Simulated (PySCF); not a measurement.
# Spinor energies of Bh⁹¹⁺ (bohrium, charge +91)

Start: [Ne] 3s2 3p4; 3p1/2 filled at m_j = -1/2, +1/2; 3p3/2 filled at m_j = +1/2, +3/2. Calculated with PySCF 2.14 in an even-tempered Gaussian basis (17 s from 43 bohr⁻², ratio 2.4; 15 p from 55 bohr⁻², ratio 2.4; 4 d from 190 bohr⁻², ratio 2.6; 4 f from 280 bohr⁻², ratio 2.6): generalised Hartree-Fock with the X2C-1e Hamiltonian and a Gaussian nucleus; one run each with spin-orbit coupling (SO) switched off, then screened by Boettger's factors.

```json
{"spinor shell": "1s1/2", "electrons": "2", "ε, spin-free (eV)": "-179526.8", "ε, screened SO (eV)": "-179289.2", "weight of nominal j (screened SO)": "1.000", "rms radius, screened SO (bohr)": "0.0118"}
{"spinor shell": "2s1/2", "electrons": "2", "ε, spin-free (eV)": "-43108.9", "ε, screened SO (eV)": "-43027.5", "weight of nominal j (screened SO)": "1.000", "rms radius, screened SO (bohr)": "0.0479"}
{"spinor shell": "2p1/2", "electrons": "2", "ε, spin-free (eV)": "-35578.4", "ε, screened SO (eV)": "-42085.9", "weight of nominal j (screened SO)": "1.000", "rms radius, screened SO (bohr)": "0.0393"}
{"spinor shell": "2p3/2", "electrons": "4", "ε, spin-free (eV)": "-35578.4", "ε, screened SO (eV)": "-33562.2", "weight of nominal j (screened SO)": "1.000", "rms radius, screened SO (bohr)": "0.0507"}
{"spinor shell": "3s1/2", "electrons": "2", "ε, spin-free (eV)": "-17010.5", "ε, screened SO (eV)": "-16984.2", "weight of nominal j (screened SO)": "1.000", "rms radius, screened SO (bohr)": "0.118"}
{"spinor shell": "3p1/2", "electrons": "2", "ε, spin-free (eV)": "-14891.1", "ε, screened SO (eV)": "-16628.0", "weight of nominal j (screened SO)": "1.000", "rms radius, screened SO (bohr)": "0.110"}
{"spinor shell": "3p3/2", "electrons": "2", "ε, spin-free (eV)": "-14891.1", "ε, screened SO (eV)": "-14321.0", "weight of nominal j (screened SO)": "1.000", "rms radius, screened SO (bohr)": "0.129"}
```

```
   quantity     spin-free   screened SO
E (hartree)  -29536.14290  -29820.69824
        M_J             2             2
       ⟨J²⟩         6.000         6.000
       ⟨L²⟩         2.000         3.531
       ⟨S²⟩         2.000         1.556
```

Each row is a mean over spinors that exchange with the open shell spreads, by up to 59.772 eV (3s1/2).

Breit and QED terms are absent; they matter most for the inner s and p1/2 levels.

Densities and radii are taken from the X2C orbitals without a picture-change correction, which distorts them close to the nucleus.

Without spin-orbit coupling the j labels of p, d and f shells carry no meaning; the spin-free column gives the mean over the occupied spinors of each nl shell.

Timing: of two timed runs behind this, the shorter needed 5.8 s of wall time and the longer 12 s, on one thread of Arm Neoverse N1. The hosts were shared, so the times are rough. Work shared with other runs, such as the integrals, isn't counted.
